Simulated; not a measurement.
Lr64+, 39 electrons, occupied as [Kr] 4d3.

All-electron calculation, non-relativistic Kohn-Sham, LDA (Slater exchange, Perdew-Wang correlation), spin-unpolarised, spherical densities, point nucleus; relativity is left out, which matters for an element this heavy. Program: a radial shooting solver on a logarithmic mesh with Libxc functionals.

Energy parts (hartree):
part                       energy
total                 -30123.5982
kinetic                30119.5958
electron-nucleus      -65183.7335
Hartree                 5292.0870
exchange-correlation    -351.5475

Orbitals (lengths in bohr, moments of r in powers of bohr; r(max) is where P^2 peaks):
orbital,occ.,eigenvalue (hartree),r(max),<r>
1s,2,-4805.567,0.009749,0.01468
2s,2,-967.5905,0.05256,0.06109
2p,6,-944.2433,0.04060,0.05144
3s,2,-349.6418,0.1399,0.1483
3p,6,-338.4602,0.1306,0.1401
3d,10,-317.9519,0.1011,0.1206
4s,2,-172.7932,0.2844,0.2853
4p,6,-167.5763,0.2784,0.2799
4d,3,-158.3255,0.2609,0.2659

The highest occupied level is 4d at -4308.3 eV. For comparison, the ionisation energy in NIST's Atomic Spectra Database is 4448 eV (theoretical). In exact Kohn-Sham theory the highest level is minus the ionisation energy, but local and semilocal functionals leave it too shallow, through self-interaction and a potential that decays too fast; potentials with the right tail come closer. The electron density at the nucleus is 7.915e+05 e/bohr^3. Summed over all electrons, <r^2> = 1.339 bohr^2, which gives a Langevin (diamagnetic) susceptibility term of -1.06 x 10^-6 cm^3/mol. Virial ratio -V/T = 2.00013. The density falls to 0.001 e/bohr^3 at r = 0.75 bohr.

Beside tabulated values, note that spin-unpolarised runs miss the spin-polarisation part of the exchange energy of open shells.

Time and hardware: the run behind this took 0.07 s of wall time on one thread (processor not recorded).
